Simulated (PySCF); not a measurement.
Orbital gap (eV) of eight boron compounds: PBE beside r2SCAN, computed with PySCF for isolated molecules in the bases named; differences from unrounded values. The eight are the first of their class met in an unordered collection, after screening for sound electronic states; none was chosen by its value. Each molecule has one DFT geometry for both levels.

```
molecule                                                      basis  r2SCAN
-------------------------------------------------------  ----------  ------
iminoborane (BH₂N), SMILES B=N                           def2-TZVPD    7.63
C₂H₄BN₃, SMILES NB1N=CC=N1                                def2-TZVP    2.98
C3H6BFO, SMILES C=CB(F)CO                                 def2-TZVP    3.88
C₃H₈BNO, SMILES CNB1COC1                                  def2-TZVP    5.52
prop-2-enylboronamidic acid (C₃H₈BNO), SMILES C=CCB(N)O   def2-TZVP    5.67
C3H7BO2, SMILES CB1OC[C@H]1O                              def2-TZVP    5.83
C3H6BNO, SMILES O(B(N)C#C)C                               def2-TZVP    5.50
C2H7BO3, SMILES OCB(O)CO                                  def2-TZVP    5.83
```

Question: Estimate the PBE values and say how PBE differs from r2SCAN over the set. (An estimate is asked for; the answer gives what the named calculation found.)

Answer: 
| molecule | PBE | difference |
|---|---|---|
| iminoborane (BH₂N), SMILES B=N | 6.94 | -0.69 |
| C₂H₄BN₃, SMILES NB1N=CC=N1 | 2.53 | -0.45 |
| C3H6BFO, SMILES C=CB(F)CO | 3.34 | -0.54 |
| C₃H₈BNO, SMILES CNB1COC1 | 4.87 | -0.65 |
| prop-2-enylboronamidic acid (C₃H₈BNO), SMILES C=CCB(N)O | 5.24 | -0.43 |
| C3H7BO2, SMILES CB1OC[C@H]1O | 5.13 | -0.69 |
| C3H6BNO, SMILES O(B(N)C#C)C | 5.00 | -0.50 |
| C2H7BO3, SMILES OCB(O)CO | 5.12 | -0.72 |
PBE lies below r2SCAN in 8 and above it in 0 of the eight; the mean signed difference is -0.58 and the largest -0.72 eV.
